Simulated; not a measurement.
Isoelectronic series with 91 electrons, each ion in its NIST ground configuration. Method: scalar-relativistic Kohn-Sham, PBE, spin-polarised, spherical densities, finite nucleus; open shells are filled with parallel spins first (spin-orbit coupling, left out, can overturn this in heavy ions); Fermi nuclear charge, rms radius of each element as measured or else 0.836 A^(1/3) + 0.57 fm; computed with a radial shooting solver on a logarithmic mesh with Libxc functionals. Total energies (hartree) and mean radii <r> (bohr) (* marks an orbital that is empty in some or all of the ions):

\begin{tabular}{lrrrrrrr}
ion & configuration & E (hartree) & 6d down* & 6d up* & 5f up & 7s down* & 7s up* \\ \hline
Pa & [Rn] 5f2 6d1 7s2 & -27190.6171 & 3.481 & 3.260 & 1.604 & 4.229 & 4.084 \\
Cm5+ & [Rn] 5f5 & -31194.5591 & 2.077 & 2.042 & 1.098 & 2.706 & 2.677 \\
Md10+ & [Rn] 5f5 & -35580.4705 & 1.557 & 1.544 & 0.8616 & 2.036 & 2.024 \\
Sg15+ & [Rn] 5f5 & -40379.1130 & 1.284 & 1.277 & 0.7287 & 1.667 & 1.661 \\
\end{tabular}

6d down drops below 7s down between Pa and Cm5+. 6d up drops below 7s up between Pa and Cm5+. 5f up drops below 7s up between Pa and Cm5+.

Cost: 4 timed runs behind this took 0.32 to 0.33 s of wall time each, on one thread (processor not recorded).
